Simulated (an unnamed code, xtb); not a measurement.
## Two isomers of C5H2ClN

Structure X: `C#C/C(C#N)=C/Cl`, a singlet. Structure Y: `C=C(Cl)C#CC#N`, a singlet. Both are isolated molecules in the gas phase, relaxed with B3LYP/def2-SVP.

Energies in hartree; the thermal terms are from GFN2-xTB frequencies at re-optimised GFN2-xTB minima (ideal gas, soft modes damped towards free rotors, one conformer each, 298.15 K, 1 atm) and include the zero-point energy:

|  | X | Y |
| --- | --- | --- |
| E, CCSD(T)/def2-SVP | −705.001468 | −705.004935 |
| E, MP2/def2-SVP | −704.928251 | −704.933071 |
| E, MP2/def2-TZVPP | −705.579504 | −705.583612 |
| zero-point energy | 0.049288 | 0.049781 |
| H(298 K) − E | 0.057595 | 0.058041 |
| G(298 K) − E | 0.017036 | 0.017344 |

Problem. Correct the CCSD(T) difference for the basis set by the MP2 change, then work out ΔE, ΔE₀, ΔH and ΔG for X → Y in kcal/mol (1 Eh = 627.51 kcal/mol) and the equilibrium ratio [Y]/[X].

Solution. 1. Differences Y − X: CCSD(T) −0.003467, MP2 in the small set −0.004820, MP2 in the large set −0.004108 Eh.
2. ΔE = −0.003467 + (−0.004108 − (−0.004820)) = −0.002755 Eh = −1.73 kcal/mol.
3. ΔE₀ = ΔE + ΔZPE = −0.002755 + (+0.000493) Eh = −1.42 kcal/mol.
4. ΔH = ΔE + (+0.000446) Eh = −1.45 kcal/mol.
5. ΔG = ΔE + (+0.000308) Eh = −1.54 kcal/mol, so ΔS = (ΔH − ΔG)/T = +1.2 J/(mol K).
6. kT = 0.9442 mEh, so K = [Y]/[X] = exp(−ΔG/kT) = exp(+2.59) ≈ 13.

Structure Y is favoured at this temperature. An error of 1 kcal/mol in ΔG would change K by a factor of 5.4. Mirror images and further conformers aren't counted.

As drawn, both hold the same kinds of bond in the same numbers.

Other levels gave ΔE = −4.2 (GFN2-xTB); −6.0 (HF/STO-3G, GFN2-xTB geometries); −6.0 (r2SCAN-D4/def2-SVP, GFN2-xTB geometries); −5.5 (B3LYP/def2-SVP); −0.9 (HF/def2-SVP); −3.0 (MP2/def2-SVP); −2.2 (CCSD(T)/def2-SVP) kcal/mol. The correlated steps freeze 11 core orbitals. Programs: unnamed code, xtb 6.7.1.

Wall times with 9 atoms in the input: unnamed code (10 runs), 0.42 to 38 s each. They ran on 2 threads of Intel Xeon Platinum 8175M (Skylake/Cascade Lake). Each time covers all that its run computed. The hosts were shared with other jobs. The unnamed code was a development build.
